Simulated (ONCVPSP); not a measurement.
# How hard is this Ga ONCV potential?

```json
{"Element": "Ga (Z = 31)", "Generator": "ONCVPSP 4.0.1", "Type": "optimised norm-conserving Vanderbilt (ONCV)", "Functional": "PBEsol", "Relativity": "scalar-relativistic", "Frozen core": "[Ne]", "Valence charge": "21", "Reference configuration": "3s2 3p6 3d10 4s2 (charge +1)", "Partial waves": "3s+4s: rc 1.10 bohr, ncon 4, nbas 8, qcut 9.7 1/bohr, 2 projectors; 3p: rc 0.75 bohr, ncon 4, nbas 7, qcut 12.8 1/bohr, 2 projectors, debl 4.6 Ha; 3d: rc 1.00 bohr, ncon 4, nbas 9, qcut 17.3 1/bohr, 2 projectors, debl 0.6 Ha", "Local potential": "polynomial inside 0.75 bohr (lpopt 4, dvloc0 4 Ha)", "Core correction": "Teter function, fcfact 4.25, rcfact 1.1"}
```

In the d channel the program set the typed energies aside and used -1.009, 0.250 Ha.

**Question.** For each optimised wave give the share of its norm inside rc, the residual kinetic energy above qcut (Ha) and the cutoffs (Ha) for errors of 10, 1, 0.1 and 0.01 mHa per electron.

**Answer.**

```json
{"wave": "3s", "norm inside rc": "0.949", "residual KE": "4.8e-05", "10 mHa": "15.3", "1 mHa": "35.2", "0.1 mHa": "43.8", "0.01 mHa": "130.7"}
{"wave": "4s", "norm inside rc": "0.052", "residual KE": "4.9e-05", "10 mHa": "12.1", "1 mHa": "32.6", "0.1 mHa": "43.7", "0.01 mHa": "101.5"}
{"wave": "3p", "norm inside rc": "0.655", "residual KE": "3.7e-04", "10 mHa": "40.9", "1 mHa": "52.2", "0.1 mHa": "209.8", "0.01 mHa": "268.6"}
{"wave": "p projector 2", "norm inside rc": "0.020", "residual KE": "3.1e-05", "10 mHa": "29.3", "1 mHa": "40.9", "0.1 mHa": "52.0", "0.01 mHa": "104.5"}
{"wave": "3d", "norm inside rc": "0.743", "residual KE": "2.5e-07", "10 mHa": "92.9", "1 mHa": "110.1", "0.1 mHa": "123.8", "0.01 mHa": "134.7"}
{"wave": "d projector 2", "norm inside rc": "0.046", "residual KE": "5.1e-08", "10 mHa": "73.5", "1 mHa": "95.6", "0.1 mHa": "113.3", "0.01 mHa": "127.3"}
```

The occupied waves need 110 Ha and 210 Ha for 1 and 0.1 mHa.

Timing: the ONCVPSP run behind this took 4.2 s of wall time on one thread (processor not recorded).
